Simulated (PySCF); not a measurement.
C₃H₉BO₂, singlet, at a GFN2-xTB geometry. Base run: PySCF with PBE/6-31G.

Input for PySCF:
```python
from pyscf import gto, scf, dft, solvent

mol = gto.M(
    atom='''
B     0.01002995    0.89642260    0.11906526
C     0.37978805    2.31985217   -0.50593809
H     0.62390906    3.04072706    0.27188315
H    -0.45332661    2.73116563   -1.07247319
H     1.23244966    2.24990535   -1.17243293
O    -1.03587007    0.72331113    0.98230380
H    -1.52463133    1.51500471    1.19836930
O     0.77934516   -0.15563834   -0.21860818
C     0.54674939   -1.46781915    0.25859872
C    -0.48852136   -2.19303402   -0.59285748
H     1.51067107   -1.98556771    0.21024333
H     0.20842014   -1.42846118    1.29962781
H    -0.17020973   -2.21144190   -1.63230270
H    -0.61114404   -3.21322283   -0.23884930
H    -1.44218532   -1.67559827   -0.52777571
''',
    basis='6-31g',
    verbose=4,
)

mf = dft.RKS(mol)
mf.xc = 'pbe'
mf.kernel()
```

Each row names what was changed in the base input (with any setting that the change needs).

| change | ΔE vs base (kJ/mol) | dipole (D) | HOMO-LUMO gap (eV) |
|---|---|---|---|
| base | 0.00 | 1.46 | 7.37 |
| model = IEF-PCM; solvent = dimethylsulfoxide | -24.06 | 1.85 | 7.44 |
| model = IEF-PCM; solvent = dimethylsulfoxide; vdw_scale = 1.1 | -33.8 | 1.91 | 7.46 |
| model = IEF-PCM; solvent = dimethylsulfoxide; r_probe = 0.5 | -8.40 | 1.70 | 7.41 |
| model = IEF-PCM; solvent = dimethylsulfoxide; vdw_scale = 1.4 | -12.95 | 1.76 | 7.42 |
| model = COSMO; solvent = dimethylsulfoxide | -24.12 | 1.85 | 7.44 |
| model = IEF-PCM; solvent = chloroform | -16.90 | 1.72 | 7.42 |
| model = IEF-PCM; solvent = dimethylsulfoxide; lebedev_order = 11 | -22.62 | 1.83 | 7.44 |
| model = IEF-PCM; solvent = dimethylsulfoxide; vdw_scale = 1.0 | -47.8 | 1.98 | 7.48 |
| model = IEF-PCM; solvent = acetonitrile | -23.77 | 1.84 | 7.44 |
| model = SS(V)PE; solvent = dimethylsulfoxide | -23.73 | 1.83 | 7.44 |
| model = C-PCM; solvent = dimethylsulfoxide | -24.41 | 1.85 | 7.45 |

The base is the gas phase, so ΔE is the electrostatic part of solvation at a fixed geometry, without cavity and dispersion terms.
